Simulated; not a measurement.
Input (CCSD(T)/aug-cc-pVDZ):

Input:
```yaml
crystal:
  periodic: [false, false, false]
  atoms:
    - {symbol: C, position_ang: [1.54950262, 0.03541386, -0.03666936]}
    - {symbol: C, position_ang: [0.07274314, 0.11773600, 0.06451624]}
    - {symbol: C, position_ang: [-0.96170164, 0.80437000, 0.49431824]}
    - {symbol: C, position_ang: [-1.13702037, -0.61306389, -0.30810985]}
    - {symbol: H, position_ang: [1.94832719, -0.87013057, 0.44491615]}
    - {symbol: H, position_ang: [1.89228484, 0.00110116, -1.08181019]}
    - {symbol: H, position_ang: [2.02253847, 0.90412733, 0.44170104]}
    - {symbol: H, position_ang: [-1.47315837, -1.50156545, 0.24513677]}
    - {symbol: H, position_ang: [-1.53113469, -0.60026836, -1.33427542]}
basis:
  gaussian:
    orbitals: aug-cc-pVDZ
total_charge: -1
magnetization: {spin_polarized: false}
correlation: {method: ccsd_t, electrons: outside_noble_gas}
output: {forces: true}
```

Output:

```
Functional definition: HF
integrals: 0.33 GiB planned
1375 factors; integrals over basis functions are off by at most 6.4e-4 eV
mean field: 0.51 GiB planned
mean field evaluation 1: about -4194.8401 eV, gradient 2.6e1 eV
mean field evaluation 2: about -4194.8403 eV, gradient 2.6e1 eV
mean field evaluation 4: about -4197.2633 eV, gradient 4.3e0 eV
mean field evaluation 8: about -4197.3378 eV, gradient 6.0e-2 eV
mean field evaluation 16: about -4197.2631 eV, gradient 4.3e0 eV
mean field -4197.33783156 eV, -154.2493202519 hartree, gradient 1.8e-6 eV, S^2 0.000000; 0 other end points of the search recorded, 0 dependent functions left out
4 core orbitals not correlated
reference -4197.33783156 eV, -154.2493202519 hartree; 11, 11 occupied and 122, 122 virtual orbitals, 1375 factors
densities: 1.88 GiB planned
second order -15.68513349 eV of doubles, -0.00000000 eV of singles
coupled cluster: 0.98 GiB planned
cycle   1  -16.05528001 eV  change   -3.7e-1 eV  update   9.9e-2
cycle   2  -16.51140409 eV  change   -4.6e-1 eV  update   3.1e-2
cycle   3  -16.61868912 eV  change   -1.1e-1 eV  update   1.8e-2
cycle   4  -16.61850933 eV  change    1.8e-4 eV  update   6.4e-3
cycle   5  -16.61710075 eV  change    1.4e-3 eV  update   4.4e-3
cycle   6  -16.61786962 eV  change   -7.7e-4 eV  update   2.1e-3
cycle   7  -16.61729895 eV  change    5.7e-4 eV  update   1.1e-3
cycle   8  -16.61697792 eV  change    3.2e-4 eV  update   5.0e-4
cycle   9  -16.61707906 eV  change   -1.0e-4 eV  update   2.2e-4
cycle  10  -16.61714316 eV  change   -6.4e-5 eV  update   9.7e-5
cycle  11  -16.61706976 eV  change    7.3e-5 eV  update   4.6e-5
cycle  12  -16.61709701 eV  change   -2.7e-5 eV  update   2.1e-5
cycle  13  -16.61710186 eV  change   -4.9e-6 eV  update   9.9e-6
cycle  14  -16.61710526 eV  change   -3.4e-6 eV  update   4.1e-6
perturbative correction -0.74188999 eV, -0.0272639544 hartree
the calculation of the forces begins
Total energy: -4214.69682681 eV, -154.8872515612 hartree
Atom 0 at     1.549503     0.035414    -0.036669 Å, force     0.263717    -0.052630    -0.039714 eV/Å
Atom 1 at     0.072743     0.117736     0.064516 Å, force     1.542799    -0.526200    -0.356910 eV/Å
Atom 2 at    -0.961702     0.804370     0.494318 Å, force    -1.430963     1.286945     0.786927 eV/Å
Atom 3 at    -1.137020    -0.613064    -0.308110 Å, force    -0.478996    -0.457984    -0.243768 eV/Å
Atom 4 at     1.948327    -0.870131     0.444916 Å, force     0.118851    -0.344141     0.198970 eV/Å
Atom 5 at     1.892285     0.001101    -1.081810 Å, force     0.096737    -0.000356    -0.403472 eV/Å
Atom 6 at     2.022538     0.904127     0.441701 Å, force     0.160154     0.371931     0.206365 eV/Å
Atom 7 at    -1.473158    -1.501565     0.245137 Å, force    -0.124763    -0.315809     0.236019 eV/Å
Atom 8 at    -1.531135    -0.600268    -1.334275 Å, force    -0.147537     0.038245    -0.384416 eV/Å
Dipole moment:     0.894069    -0.568670    -0.357333 e Å
```

It need not be the lowest isomer of its formula. Whether it binds its extra electron was not tested at this geometry.
